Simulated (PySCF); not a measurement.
# LiAt⁺: from constants to spectrum

UHF-CCSD(T) constants of LiAt⁺, ²Π (doublet), unpaired electrons π ↑ (Li cc-pVDZ, At cc-pVDZ-PP with ECP60; scalar-relativistic core potentials (PySCF 2.14); masses 7.0160 and 209.9871 u):

* ωe: 286.3 cm⁻¹
* ωexe: 3.06 cm⁻¹
* Be: 0.30424 cm⁻¹
* αe: 0.00431 cm⁻¹

(1) What force constant and bond length do these constants imply?

(2) Estimate the centrifugal constant D from the Kratzer relation and find the Dunham coefficient a1.

Correlated steps freeze 4 core orbitals. Spin–orbit coupling is left out, which matters for elements this heavy, above all for dissociation energies. The state is the lowest determinant that a PBE0 search found; another state may lie lower at other levels.

Answers

(1) Reduced mass μred = 6.7892 u; k = 5.8918×10⁻⁷·μred·ωe² (u, cm⁻¹, mdyn/Å) = 0.328 mdyn/Å; Re = √(16.8576/(μred·Be)) (u, cm⁻¹, Å) = 2.857 Å.

(2) D = 4Be³/ωe² = 1.37e-06 cm⁻¹; a1 = −1 − αeωe/(6Be²) = -3.22.
